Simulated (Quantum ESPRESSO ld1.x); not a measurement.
Input (ld1.x (Quantum ESPRESSO 7.5)):

```
 &input
    atom='Np',
    iswitch=1,
    rel=2,
    dft='PZ',
    config='[Ne]',
    rel_dist='average',
    verbosity='high',
    lsmall=.true.,
    prefix='ld1',
    max_out_wfc=37,
    file_charge='ld1.rho',
 /
```

Command: `OMP_NUM_THREADS=1 ld1.x < ld1.in > ld1.out`

Output (excerpt):

```
     Program LD1 v.7.5 starts

     --------------------------- All-electron run ----------------------------

     dirac relativistic calculation

     atomic number is 93.00
     dft =PZ   lsd =0 sic =0 latt =0  beta=0.20 tr2=1.0E-14
     Exchange-correlation= PZ
                           (   1   1   0   0   0   0   0)
     mesh =2143 r(mesh) =  99.82319 a.u. xmin = -8.00 dx = 0.00800
     1 Ry =  13.60569312 eV, c = 137.03599908

     n l j   nl                  e(Ry)          e(Ha)          e(eV)
     Spin orbit split results
     1 0 0.5 1S 1( 2.00)   -9380.904694250   -4690.452347125-127633.7104860
     2 0 0.5 2S 1( 2.00)   -2243.766549296   -1121.883274648 -30527.9991094
     2 1 0.5 2P 1( 2.00)   -2196.110281289   -1098.055140644 -29879.6025515
     2 1 1.5 2P 1( 4.00)   -1889.219895343    -944.609947672 -25704.1461379
     Averaged results
     1 0     1S 1( 2.00)   -9380.904694250   -4690.452347125-127633.7104860
     2 0     2S 1( 2.00)   -2243.766549296   -1121.883274648 -30527.9991094
     2 1     2P 1( 6.00)   -1991.516690658    -995.758345329 -27095.9649424

     final scf error:  3.7E-17 reached in  12 iterations

     Etot =  -37288.592295 Ry,  -18644.296147 Ha, -507337.143751 eV

     Ekin =   48938.970346 Ry,   24469.485173 Ha,  665848.612288 eV
     Encl =  -88082.182793 Ry,  -44041.091396 Ha,-1198419.148683 eV
     Eh   =    2206.669381 Ry,    1103.334691 Ha,   30023.266426 eV
     Exc  =    -352.049230 Ry,    -176.024615 Ha,   -4789.873782 eV

     normalization and overlap integrals

     s(1S/1S) =  1.000000  <r> =   0.0134  <r2> =    0.0003  r(max) =   0.0079
     LC norm =  0.86897359 + SC norm =  0.13102641 =  1.00000000
     s(2S/2S) =  1.000000  <r> =   0.0548  <r2> =    0.0036  r(max) =   0.0472
     LC norm =  0.96830358 + SC norm =  0.03169642 =  1.00000000
     s(2P/2P) =  1.000000  <r> =   0.0442  <r2> =    0.0025  r(max) =   0.0343
     LC norm =  0.96834557 + SC norm =  0.03165443 =  1.00000000
     s(2P/2P) =  1.000000  <r> =   0.0542  <r2> =    0.0036  r(max) =   0.0426
     LC norm =  0.97309266 + SC norm =  0.02690734 =  1.00000000

     LC charge =  9.50361613 + SC charge =  0.49638387 = 10.00000000

     ------------------------ End of All-electron run ------------------------
```

Run on one thread of a shared host, so times are rough (Intel(R) Xeon(R) Processor @ 2.60GHz): 0.56 s of CPU time, 0.59 s wall, 12 iterations on 2143 mesh points.
